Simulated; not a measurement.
All-electron atom: Cu IV in [Ar] 3d8 (the NIST ground configuration). Method: non-relativistic Kohn-Sham, r2SCAN, spin-polarised, spherical densities, point nucleus; open shells are filled with parallel spins first; meta-GGA in the generalised Kohn-Sham scheme; computed with a radial shooting solver on a logarithmic mesh with Libxc functionals.

Unscreened Slater integrals over Kohn-Sham orbitals (cm^-1). They are taken over the spin-up orbitals. Empty in this configuration: 4s.

F0(3d,3d): 240700
F2(3d,3d): 112430
F4(3d,3d): 70153
F0(3d,3p): 252930
F2(3d,3p): 120330
G1(3d,3p): 148190
G3(3d,3p): 90417
F0(3d,3s): 256800
G2(3d,3s): 112470
F0(3d,4s): 119330
G2(3d,4s): 13153
F0(3p,3p): 268350
F2(3p,3p): 134500
F0(3p,3s): 272520
G1(3p,3s): 180590
F0(3p,4s): 121100
G1(3p,4s): 8484.6
F0(3s,3s): 277090
F0(3s,4s): 121500
G0(3s,4s): 6188.8
F0(4s,4s): 94971

Derived for the open shells (J is the average intra-shell exchange parameter used in DFT+U). 3d: Racah B = F2/49 - 5 F4/441 = 1499 cm^-1, C = 35 F4/441 = 5568 cm^-1, C/B = 3.71, F4/F2 = 0.624, J = (F2 + F4)/14 = 13040 cm^-1.

Timing: the run behind this took 0.12 s of wall time on one thread of AMD EPYC 7R43. The host was shared with other jobs, which can slow a run.
